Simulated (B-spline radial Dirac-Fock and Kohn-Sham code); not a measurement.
# Total and shell-resolved photoionisation of Bk⁷⁺

System: the Bk⁷⁺ ion in the configuration [Rn] 5f4.

Calculated with a radial finite-basis atomic code, using Dirac-Hartree-Slater photoionisation with all multipoles and Dirac-Fock thresholds.

Computed thresholds (eV): K 131666.4, L1 25385.7, L2 24489.3, L3 19553.8, M1 6675.2, M2 6268.6, M3 5106.2, M4 4476.1, M5 4250.5, N1 1875.5, N2 1688.6, N3 1374.6, N4 1079.5, N5 1022.8, N6 632.5, N7 617.6, O1 522.7, O2 444.8, O3 365.8, O4 247.4, O5 235.2, O6 110.1, O7 108.2, P1 158.8, P2 130.2, P3 112.5.

```
photon energy (eV)  total (b)  K (%)  L (%)  M (%)  N (%)  O (%)  P (%)
               150  1.514e+06      –      –      –      –   72.9   27.1
               210     298500      –      –      –      –   19.3   80.7
               302     522300      –      –      –      –   75.4   24.6
               375     733000      –      –      –      –   87.2   12.8
            1253.6  2.135e+06      –      –      –   87.6   11.6    0.8
            2984.4     384500      –      –      –   84.6   14.1    1.2
             15000      30110      –      –   74.3   20.2    4.8    0.7
           17479.3      20360      –      –   74.2   20.2    4.9    0.8
             26500      25970      –   73.4   19.7    5.4    1.3    0.2
             30000      19000      –   73.7   19.4    5.3    1.3    0.2
             40100       9035      –   74.3   19.0    5.2    1.3    0.3
             41700       8164      –   74.3   18.9    5.2    1.3    0.3
             70600       2045      –   74.7   18.6    5.1    1.3    0.3
             84000       1288      –   74.8   18.5    5.1    1.3    0.3
```
